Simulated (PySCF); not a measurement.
Al(F)2(Et) (C2H5AlF2), SMILES C[CH2][Al]([F])[F]. Atoms are numbered in the order given.

```xyz
10

Al    -0.0221    -0.5687     0.0000
F      1.6267    -0.7767     0.0000
F     -0.9317    -1.9592     0.0000
C     -0.8346     1.1942     0.0000
C      0.1422     2.3806     0.0000
H     -1.5103     1.2413     0.8742
H     -1.5103     1.2413    -0.8742
H      0.7990     2.3691    -0.8845
H      0.7990     2.3691     0.8845
H     -0.3908     3.3459     0.0000
```

Geometry: B3LYP-D3(BJ)/def2-SVP. The structure was generated by enumeration; whether it is a known compound was not checked. The values are those of a single conformer.

Method: PBE/def2-TZVP (PySCF).

ESP charges are fitted to the potential on shells at 1.4 to 2.0 van der Waals radii. Atomic charges (e):

```
atom  ESP fit    IAO  meta-Löwdin  Löwdin
----  -------  -----  -----------  ------
Al1      1.07   1.39         1.24    0.05
F2      -0.43  -0.55        -0.51    0.00
F3      -0.45  -0.55        -0.51    0.00
C4      -0.36  -0.64        -0.50   -0.42
C5      -0.03  -0.41        -0.33   -0.33
H6       0.07   0.16         0.13    0.16
H7       0.07   0.16         0.13    0.16
H8       0.01   0.14         0.12    0.13
H9       0.01   0.14         0.12    0.13
H10      0.04   0.15         0.12    0.12
```
